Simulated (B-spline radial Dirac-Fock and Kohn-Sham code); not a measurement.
Neutral roentgenium: differential elastic cross section for electrons at 97.9 keV

These are calculated numbers from an atomic code on a B-spline grid; the model is relativistic (Dirac) partial waves in the static field of the Dirac-Fock atom with Furness-McCarthy exchange, without polarisation or absorption potentials.

```
θ (°)  dσ/dΩ (a₀²/sr)  Sherman function
    5            3.84             0.001
   10           0.425             0.000
   15           0.115            -0.004
   20          0.0447            -0.008
   25          0.0205            -0.007
   30          0.0106             0.005
   35         0.00598             0.032
   40         0.00365             0.073
   45         0.00238             0.122
   50         0.00165             0.168
   55         0.00122             0.197
   60        0.000948             0.198
   65        0.000774             0.166
   70        0.000657             0.103
   75        0.000576             0.016
   80        0.000517            -0.087
   85        0.000472            -0.196
   90        0.000438            -0.304
   95        0.000411            -0.406
  100        0.000390            -0.496
  105        0.000372            -0.572
  110        0.000358            -0.630
  115        0.000347            -0.671
  120        0.000338            -0.693
  125        0.000331            -0.697
  130        0.000325            -0.685
  135        0.000321            -0.657
  140        0.000317            -0.616
  145        0.000315            -0.563
  150        0.000313            -0.500
  155        0.000312            -0.428
  160        0.000311            -0.350
  165        0.000310            -0.267
  170        0.000310            -0.180
  175        0.000309            -0.090
```

The total elastic cross section is 1.14 a₀², the first transport cross section 0.00951 a₀² and the second, weighted with (3/2) sin²θ, 0.0187 a₀². The mean deflection is ⟨1 − cos θ⟩ = 0.00837, and 0.19 % of the collisions scatter beyond 90°.
